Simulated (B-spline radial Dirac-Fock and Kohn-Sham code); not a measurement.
## Run log: Hs

ΔSCF core binding energies without Breit or QED terms, calculated with a radial finite-basis atomic code.

Input (task.json):

```json
{"items": [{"Z": 108, "q": 0, "cfg": [[1, 0, 2], [2, 0, 2], [2, 1, 6], [3, 0, 2], [3, 1, 6], [3, 2, 10], [4, 0, 2], [4, 1, 6], [4, 2, 10], [4, 3, 14], [5, 0, 2], [5, 1, 6], [5, 2, 10], [5, 3, 14], [6, 0, 2], [6, 1, 6], [6, 2, 6], [7, 0, 2]], "A": 269, "rrms": 5.9666, "do": "settings", "holes": ["K", "L3", "M5"],
  "settings": [{"rel": "dirac", "method": "hf", "nuc": "fermi", "radius_factor": 1.0, "rmax": 45.0, "h": 0.3, "order": 8, "points": 10, "c_factor": 1.0, "maxit": 60, "damp": 0.5, "ndamp": 3, "tol": 1e-06}]}]}
```

Command: `python xray2_run.py task.json out`

Ground-state iterations:

```
iter   energy (Ha)        error
   1   -42831.30046233  7.51e+00
   2   -42836.24241511  4.70e-01
   3   -42837.56108715  1.46e-01
   4   -42837.58847798  6.36e-02
   5   -42837.59187513  1.11e-02
   6   -42837.59216316  1.68e-03
   7   -42837.59217640  2.26e-04
   8   -42837.59217683  5.45e-05
```

The ground state converged in 8 iterations, with total energy -42837.59218 Ha, virial ratio 1.72912 and highest orbital energy -8.71 eV. ΔSCF binding energies: K (1s) 174355.0 eV, L3 (2p3/2) 25095.8 eV, M5 (3d5/2) 5598.0 eV.
